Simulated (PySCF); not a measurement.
**Radial density of Hs(87+) (hassium, charge +87)**

TPSS, [Ar] 3d3, high-spin 4F determinant. Calculation: PySCF 2.14, in an uncontracted even-tempered set (16 s from 34 bohr⁻², ratio 2.5; 10 p from 44 bohr⁻², ratio 2.5; 7 d from 44 bohr⁻², ratio 2.5; 4 f from 160 bohr⁻², ratio 2.7; 3 g from 240 bohr⁻², ratio 2.7); the non-relativistic Hamiltonian (point nucleus).

```tsv
r (bohr)	4πr²ρ (e/bohr)	4πr²(ρα − ρβ)
0.000228	0.5648	0.0000
0.000383	1.545	0.0000
0.000644	4.132	-0.0001
0.00108	10.63	-0.0002
0.00182	25.64	-0.0006
0.00307	55.52	-0.0012
0.00516	100.5	-0.0018
0.00867	137.0	0.0030
0.0146	133.6	0.0822
0.0245	143.6	0.9633
0.0413	183.6	7.0326
0.0694	108.9	24.5709
0.117	109.5	25.7200
0.196	24.96	3.5939
0.330	0.2504	0.0311
```

A non-relativistic calculation at this Z misses sizeable relativistic shifts. Spin-orbit coupling is strong in this species (close to jj coupling), so the high-spin LS determinant is a model state, not a physical level.
